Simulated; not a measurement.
Os(Cp)2 (C₁₀H₁₀Os), SMILES [Os+2].c1cc[cH-]c1.c1cc[cH-]c1 (of its parts, which are bonded in the computed structure), neutral, multiplicity 1. Atoms are numbered in the order given.

```xyz
21

Os     0.0000     0.0000     0.0000
C      0.3767     1.1591     1.8188
C      1.2188    -0.0001     1.8188
C      0.3765    -1.1591     1.8188
C     -0.9861    -0.7163     1.8188
C     -0.9859     0.7164     1.8188
H      0.7131     2.1942     1.8364
H      2.3071    -0.0001     1.8365
H      0.7128    -2.1943     1.8364
H     -1.8666    -1.3560     1.8365
H     -1.8665     1.3562     1.8365
C      0.3767    -1.1591    -1.8188
C      1.2188     0.0001    -1.8188
C      0.3765     1.1591    -1.8188
C     -0.9861     0.7163    -1.8188
C     -0.9859    -0.7164    -1.8188
H      0.7131    -2.1942    -1.8364
H      2.3071     0.0001    -1.8365
H      0.7128     2.1943    -1.8364
H     -1.8666     1.3560    -1.8365
H     -1.8665    -1.3562    -1.8365
```

The structure is a stationary point at PBE0-D3(BJ)/def2-SVP. The multiplicity is an assumed one; no other spin state was optimised. The isomer is the one that the SMILES or the coordinates give; other isomers of the formula were not compared. The def2 effective core potentials stand for the cores of Os; spin–orbit coupling is left out.

Two levels are set side by side: PBE-D3(BJ)/def2-SVP and PBE0-D3(BJ)/def2-SVP. Each level has its own optimised geometry; the coordinates shown are those of the second. Differences are taken from unrounded values.

```tsv
quantity	PBE0-D3(BJ)
mean bond length (Å)	1.570
bond Os1–C2 (Å)	2.189
bond Os1–C3 (Å)	2.189
bond Os1–C4 (Å)	2.189
bond Os1–C5 (Å)	2.189
bond Os1–C6 (Å)	2.189
bond Os1–C12 (Å)	2.189
bond Os1–C13 (Å)	2.189
bond Os1–C14 (Å)	2.189
bond Os1–C15 (Å)	2.189
bond Os1–C16 (Å)	2.189
bond C2–C3 (Å)	1.433
bond C2–C6 (Å)	1.433
bond C3–C4 (Å)	1.433
bond C4–C5 (Å)	1.433
bond C5–C6 (Å)	1.433
bond C12–C13 (Å)	1.433
```

Task: What does PBE-D3(BJ) give, and how far is it from PBE0-D3(BJ)? (An estimate is asked for; the answer gives what the named calculation found.)

Result: 
```json
[
 {"quantity": "mean bond length (Å)", "PBE-D3(BJ)": "1.581", "PBE-D3(BJ) minus PBE0-D3(BJ)": "0.011"},
 {"quantity": "bond Os1–C2 (Å)", "PBE-D3(BJ)": "2.202", "PBE-D3(BJ) minus PBE0-D3(BJ)": "0.013"},
 {"quantity": "bond Os1–C3 (Å)", "PBE-D3(BJ)": "2.202", "PBE-D3(BJ) minus PBE0-D3(BJ)": "0.013"},
 {"quantity": "bond Os1–C4 (Å)", "PBE-D3(BJ)": "2.202", "PBE-D3(BJ) minus PBE0-D3(BJ)": "0.013"},
 {"quantity": "bond Os1–C5 (Å)", "PBE-D3(BJ)": "2.202", "PBE-D3(BJ) minus PBE0-D3(BJ)": "0.013"},
 {"quantity": "bond Os1–C6 (Å)", "PBE-D3(BJ)": "2.202", "PBE-D3(BJ) minus PBE0-D3(BJ)": "0.013"},
 {"quantity": "bond Os1–C12 (Å)", "PBE-D3(BJ)": "2.202", "PBE-D3(BJ) minus PBE0-D3(BJ)": "0.013"},
 {"quantity": "bond Os1–C13 (Å)", "PBE-D3(BJ)": "2.202", "PBE-D3(BJ) minus PBE0-D3(BJ)": "0.013"},
 {"quantity": "bond Os1–C14 (Å)", "PBE-D3(BJ)": "2.202", "PBE-D3(BJ) minus PBE0-D3(BJ)": "0.013"},
 {"quantity": "bond Os1–C15 (Å)", "PBE-D3(BJ)": "2.202", "PBE-D3(BJ) minus PBE0-D3(BJ)": "0.013"},
 {"quantity": "bond Os1–C16 (Å)", "PBE-D3(BJ)": "2.202", "PBE-D3(BJ) minus PBE0-D3(BJ)": "0.013"},
 {"quantity": "bond C2–C3 (Å)", "PBE-D3(BJ)": "1.444", "PBE-D3(BJ) minus PBE0-D3(BJ)": "0.011"},
 {"quantity": "bond C2–C6 (Å)", "PBE-D3(BJ)": "1.444", "PBE-D3(BJ) minus PBE0-D3(BJ)": "0.011"},
 {"quantity": "bond C3–C4 (Å)", "PBE-D3(BJ)": "1.444", "PBE-D3(BJ) minus PBE0-D3(BJ)": "0.011"},
 {"quantity": "bond C4–C5 (Å)", "PBE-D3(BJ)": "1.444", "PBE-D3(BJ) minus PBE0-D3(BJ)": "0.011"},
 {"quantity": "bond C5–C6 (Å)", "PBE-D3(BJ)": "1.444", "PBE-D3(BJ) minus PBE0-D3(BJ)": "0.011"},
 {"quantity": "bond C12–C13 (Å)", "PBE-D3(BJ)": "1.444", "PBE-D3(BJ) minus PBE0-D3(BJ)": "0.011"}
]
```

GGA bonds tend to be longer and softer than those of functionals with exact exchange. Differences between two approximate levels are no errors against the true value.
